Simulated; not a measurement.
The numbers below are computed, except where a source is named.
C5+, 1 electrons, occupied as 2s1 (not the ground configuration). Code: a radial shooting solver on a logarithmic mesh with Libxc functionals. Model: scalar-relativistic Kohn-Sham, BLYP, spin-polarised, spherical densities, point nucleus; open shells are filled with parallel spins first.

Unscreened Slater integrals over Kohn-Sham orbitals (hartree). They are taken over the spin-up orbitals. Empty in this configuration: 1s.

| integral | value |
|---|---|
| F0(2s,2s) | 0.91427 |
| F0(2s,1s) | 1.2740 |
| G0(2s,1s) | 0.13220 |
| F0(1s,1s) | 3.8506 |

The calculation behind this took 0.06 s (wall time) on one thread (processor not recorded).
